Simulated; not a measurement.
All-electron atom: Tb in [Xe] 4f8 6s2 6p1 (not the ground configuration). Method: scalar-relativistic Kohn-Sham, r2SCAN, spin-polarised, spherical densities, finite nucleus; open shells are filled with parallel spins first (spin-orbit coupling, left out, can overturn this in heavy ions); meta-GGA in the generalised Kohn-Sham scheme; Fermi nuclear charge, rms radius 5.06 fm; computed with a radial shooting solver on a logarithmic mesh with Libxc functionals.

Radial electron density D(r) = 4 pi r^2 rho(r):

r (bohr),D(r) (e/bohr),spin D(r)
0.001053,4.784,0.0000505
0.001236,6.192,0.0000652
0.00145,7.981,0.0000839
0.001688,10.11,0.000106
0.001981,12.90,0.000135
0.002325,16.34,0.000170
0.002728,20.55,0.000214
0.003176,25.33,0.000263
0.003727,31.24,0.000323
0.004373,38.05,0.000392
0.005091,45.28,0.000466
0.005975,53.49,0.000551
0.007011,61.97,0.000642
0.008162,69.81,0.000733
0.009579,77.17,0.000836
0.01124,82.90,0.000952
0.01319,86.28,0.00110
0.01536,86.97,0.00129
0.01802,85.15,0.00158
0.02115,81.62,0.00203
0.02462,78.25,0.00263
0.02889,76.84,0.00343
0.0339,79.64,0.00426
0.03947,86.96,0.00473
0.04632,98.23,0.00435
0.05436,109.4,0.00246
0.06379,115.6,-0.00101
0.07426,113.6,-0.00419
0.08714,103.9,-0.00216
0.1023,92.37,0.0173
0.119,86.82,0.0719
0.1397,90.54,0.203
0.1639,99.42,0.459
0.1909,102.5,0.881
0.224,91.94,1.58
0.2628,70.32,2.58
0.3084,50.48,3.89
0.3591,43.44,5.28
0.4214,47.54,6.65
0.4945,52.37,7.48
0.5757,49.23,7.58
0.6756,38.35,6.95
0.7928,26.29,5.87
0.9229,18.35,4.65
1.083,13.92,3.33
1.271,11.18,2.12
1.492,8.361,1.14
1.736,5.557,0.520
2.038,3.161,0.188
2.391,1.758,0.0991
2.784,1.214,0.129
3.267,1.039,0.195
3.834,0.9098,0.248
4.463,0.7139,0.255
5.237,0.4667,0.212
6.146,0.2517,0.140
7.212,0.1101,0.0726
8.396,0.04089,0.0306
9.853,0.01158,0.00969
11.56,0.002590,0.00234
13.46,0.0004886,0.000464

D(r) has 4 maxima, at r = 0.0149, 0.0664, 0.185, 0.507 bohr, and minima at 0.0284, 0.121, 0.362 bohr, inside which lie 1.93, 11.11, 29.37 electrons.

The run behind this took 0.23 s on one thread (processor not recorded).
